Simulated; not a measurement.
`FCO[SiH3]` + `[AlH2][SeH]` → `[AlH2][Se][SiH3]` + `OCF` at 600 K and 1 bar (ligand exchange at the Si–O bond).

Gas-phase electronic energies from the program, PBE0-D4/def2-TZVP geometries. CCSD(T)/CBS is the MP2 limit (def2-TZVPP, def2-QZVPP) plus CCSD(T) − MP2 in def2-TZVPP, frozen cores. For Se outer-core shells are correlated without core-valence functions, which leaves a few kJ/mol of doubt a bond. Scalar relativity is left out up to krypton. Each species was taken in one conformer, which may not be the lowest.

| species | CCSD(T)/CBS energy (Eh) | H − E (kJ/mol) | S (J/(mol·K)) |
| --- | --- | --- | --- |
| `FCO[SiH3]` | -505.12324 | 208.5 | 388.9 |
| `[AlH2][SeH]` | -2644.54675 | 92.3 | 332.5 |
| `[AlH2][Se][SiH3]` | -2934.85173 | 159.9 | 425.1 |
| `OCF` | -214.81254 | 149.8 | 300.3 |

H − E and S are ideal-gas, rigid-rotor, harmonic terms from PBE0-D4/def2-TZVP, for one conformer and one mirror image of each species. 1 Eh = 2625.50 kJ/mol, R = 8.31446 J/(mol·K).

By hand: ΔE, ΔH, ΔS and ΔG.

ΔE = (-2934.85173) + (-214.81254) − (-505.12324) − (-2644.54675) = 0.00572 Eh = 15.0 kJ/mol. Δ(H − E) = 159.9 + 149.8 − 208.5 − 92.3 = 8.9, so ΔH = 23.9 kJ/mol. ΔS = 425.1 + 300.3 − 388.9 − 332.5 = 4.0 J/(mol·K). ΔG = 23.9 − 600 × (4.0)/1000 = 21.5 kJ/mol.

By hand: the equilibrium constant, and the temperature at which ΔG would vanish if ΔH and ΔS stayed fixed.

log₁₀ K = −ΔG/(RT ln 10) = -1.9. ΔG = 0 at ΔH/ΔS = 5975 K, far beyond where these terms or the molecules hold.

The number of gas molecules stays the same, so ΔS is small and ΔH decides. A doubt of 5 kJ/mol in ΔE shifts log₁₀ K by 0.4 here. Other conformers and mirror images would add mixing entropy, several J/(mol·K) or more a flexible species. These are equilibria of isolated gas molecules and say nothing of rates. Largest T1 diagnostic: 0.012 (customary marks: 0.02 for closed shells, 0.045 for open ones).

Wall-clock times of runs on species here (5 to 9 atoms): PBE0-D4/def2-TZVPP single point (4 runs), 0.9 to 4.4 s each; MP2/def2-QZVPP single point (4 runs), 4.3 to 25 s each; PBE0-D4/def2-TZVP relaxation (4 runs), 6.5 to 77 s each; CCSD(T)/def2-TZVPP single point (4 runs), 7.5 to 94 s each; PBE0-D4/def2-TZVP vibrational analysis (4 runs), 24 s to 2.5 min each. They ran on 2 threads of Arm Neoverse V1 (where recorded). Some hosts were shared with other jobs. The program was a development build.
